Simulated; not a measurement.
`CC(C)BCl` + H₂Te → `ClB[TeH]` + `CCC`  (ligand exchange at a B–C bond)

Gas-phase electronic energies from the program, PBE0-D4/def2-TZVP geometries. CBS: MP2 limit from def2 TZ/QZ plus the TZ coupled-cluster correction, frozen cores. DFT in def2-TZVPP. def2 core potentials past Kr. For Te outer-core shells are correlated without core-valence functions, which leaves a few kJ/mol of doubt a bond. Each species was taken in one conformer, which may not be the lowest.

`CC(C)BCl`:

Z-matrix (Å, degrees):
```
C
C 1 1.522
H 1 1.094 2 111.0
H 1 1.092 2 111.9 3 120.8
H 1 1.094 2 110.9 3 -119.5
C 2 1.534 1 111.8 3 56.2
B 2 1.558 1 116.9 3 -175.3
H 2 1.106 1 108.4 3 -60.7
H 6 1.092 2 111.9 1 -177.4
H 6 1.093 2 110.7 1 -56.8
H 6 1.094 2 110.9 1 62.3
Cl 7 1.750 2 122.8 1 4.8
H 7 1.195 2 121.5 1 -176.2
```

H₂Te:

```xyz
3

Te   -0.316   -0.611    0.363
H    -0.501    1.031    0.468
H     0.817   -0.420   -0.830
```

`ClB[TeH]`:

Cartesian coordinates in Å:
```
Cl -1.798 -0.376 -0.303
B -0.381 0.592 -0.027
Te 1.566 -0.205 0.234
H -0.489 1.777 0.023
H 1.102 -1.788 0.072
```

`CCC`:

Cartesian coordinates in Å:
```
C -0.907 0.807 -0.422
C 0.083 0.218 0.569
C 0.845 -0.968 0.001
H -1.648 0.063 -0.726
H -0.399 1.152 -1.327
H -1.444 1.658 0.003
H 0.793 0.992 0.881
H -0.447 -0.090 1.476
H 1.552 -1.379 0.726
H 1.411 -0.681 -0.890
H 0.162 -1.771 -0.290
```

Is it downhill or uphill in electronic energy at CCSD(T)/CBS, and by how much? (Estimate.)

The calculation gave: Downhill: ΔE = -61.6 kJ/mol.

What do these levels give: BLYP-D4, r2SCAN-D4, B97M-V, r2SCAN0-D4, CAM-B3LYP-D4, ωB97M-V, PBE0, r2SCANh, MP2/def2-SVP, CCSD/def2-SVP, MP2/def2-TZVPP, HF/def2-QZVPP? (Best estimate.)

The calculation gave: BLYP-D4 -61.3, r2SCAN-D4 -62.7, B97M-V -56.1, r2SCAN0-D4 -60.2, CAM-B3LYP-D4 -52.4, ωB97M-V -52.0, PBE0 -63.9, r2SCANh -62.8, MP2/def2-SVP -57.5, CCSD/def2-SVP -53.2, MP2/def2-TZVPP -64.1, HF/def2-QZVPP -53.0 kJ/mol.

Largest T1 diagnostic among the species: 0.014.

In def2-TZVPP, CCSD(T) changes the Hartree–Fock value by −5.2 kJ/mol (the triples alone add −2.5 kJ/mol) and MP2 changes it by −11.0 kJ/mol. Leaving LDA and LC-ωPBE aside and taking each functional with its dispersion term where it has one, the values, not all of them listed here, spread over 13.4 kJ/mol, from PBE-D4 to ωB97M-V. LDA lies +9.8 kJ/mol from PBE without D4.

Wall times of runs on species here (3 to 13 atoms): BLYP-D4/def2-TZVPP single point (4 runs), 0.25 to 2.5 s each on 2 to 4 threads; PBE-D4/def2-TZVPP single point (4 runs), 0.3 to 3 s each on 2 to 4 threads; CCSD(T)/def2-QZVPP single point, 3 s on 2 threads; r2SCAN-D4/def2-TZVPP single point (4 runs), 0.6 to 5.5 s each on 2 to 4 threads; PBE0-D4/def2-TZVP relaxation (4 runs), 1.4 to 49 s each on 2 to 4 threads; PBE0-D4/def2-TZVP vibrational analysis (4 runs), 1.5 s to 3.2 min each on 2 to 4 threads. They ran on Arm Neoverse V1 or Arm Neoverse V2 (where recorded). Some hosts were shared, so the times are rough. The program was a development build.
